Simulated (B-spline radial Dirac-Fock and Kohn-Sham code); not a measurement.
**Magnetic form factor of the 5f shell of Es**

System: the free einsteinium atom, [Rn] 5f10 7s2 7p1 (an excited configuration).

The computed values come from a radial atomic solver: Dirac-Fock orbitals of the configuration average with a finite nucleus. ⟨j_K⟩ is the integral of the 5f radial density with the spherical Bessel function j_K(4πsr), s = sin θ/λ.

| s (Å⁻¹) | ⟨j0⟩ | ⟨j2⟩ | ⟨j4⟩ | ⟨j6⟩ |
| --- | --- | --- | --- | --- |
| 0 | 1.0000 | 0.0000 | 0.0000 | 0.0000 |
| 0.05 | 0.9741 | 0.0103 | 0.0001 | 0.0000 |
| 0.1 | 0.9012 | 0.0385 | 0.0008 | 0.0000 |
| 0.15 | 0.7936 | 0.0777 | 0.0034 | 0.0001 |
| 0.2 | 0.6668 | 0.1200 | 0.0091 | 0.0006 |
| 0.25 | 0.5356 | 0.1582 | 0.0182 | 0.0017 |
| 0.3 | 0.4113 | 0.1877 | 0.0302 | 0.0037 |
| 0.35 | 0.3011 | 0.2065 | 0.0440 | 0.0070 |
| 0.4 | 0.2084 | 0.2145 | 0.0583 | 0.0114 |
| 0.45 | 0.1342 | 0.2129 | 0.0720 | 0.0169 |
| 0.5 | 0.0775 | 0.2036 | 0.0842 | 0.0230 |
| 0.6 | 0.0080 | 0.1700 | 0.1014 | 0.0363 |
| 0.7 | -0.0192 | 0.1279 | 0.1083 | 0.0487 |
| 0.8 | -0.0218 | 0.0873 | 0.1057 | 0.0585 |
| 0.9 | -0.0127 | 0.0535 | 0.0963 | 0.0648 |
| 1 | -0.0001 | 0.0282 | 0.0827 | 0.0673 |
| 1.1 | 0.0114 | 0.0112 | 0.0675 | 0.0664 |
| 1.2 | 0.0199 | 0.0012 | 0.0524 | 0.0629 |
| 1.4 | 0.0269 | -0.0045 | 0.0269 | 0.0507 |
| 1.6 | 0.0242 | -0.0006 | 0.0102 | 0.0362 |

Radial moments of the shell: ⟨r²⟩ = 1.427, ⟨r⁴⟩ = 4.155, ⟨r⁶⟩ = 23.67 in powers of bohr.
